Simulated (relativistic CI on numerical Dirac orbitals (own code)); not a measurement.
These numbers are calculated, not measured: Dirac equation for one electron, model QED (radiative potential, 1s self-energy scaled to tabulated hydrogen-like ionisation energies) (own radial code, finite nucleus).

Configurations in the expansion: 1s, 2s, 2p, 3s, 3p, 3d, 4s, 4p, 4d, 4f, 5s, 5p, 5d, 5f, 5g, 6s, 6p, 6d. Levels of other configurations are missing.

Outline of the computed level scheme of At LXXXV. Lowest level of each configuration: 1s 2S_1/2 at 0 eV; 2p 2P°_1/2 at 81565 eV; 2s 2S_1/2 at 81611 eV; 3p 2P°_1/2 at 97663 eV; 3s 2S_1/2 at 97677 eV; 3d 2D_3/2 at 98595 eV; 4p 2P°_1/2 at 103160 eV; 4s 2S_1/2 at 103165 eV; 4d 2D_3/2 at 103549 eV.

Some strong electric-dipole decays among the lowest 14 levels: 2p 2P°_1/2 → 1s 2S_1/2 (3.4e+16 s⁻¹); 2p 2P°_3/2 → 1s 2S_1/2 (2.9e+16 s⁻¹); 3p 2P°_3/2 → 1s 2S_1/2 (8.3e+15 s⁻¹); 3p 2P°_1/2 → 1s 2S_1/2 (7.9e+15 s⁻¹); 4p 2P°_3/2 → 1s 2S_1/2 (3.4e+15 s⁻¹); 3d 2D_5/2 → 2p 2P°_3/2 (3.3e+15 s⁻¹); 3d 2D_3/2 → 2p 2P°_1/2 (3.3e+15 s⁻¹); 4p 2P°_1/2 → 1s 2S_1/2 (3.0e+15 s⁻¹).

Run time: a run of the calculation behind this took 1.3 s on one thread (processor not recorded).
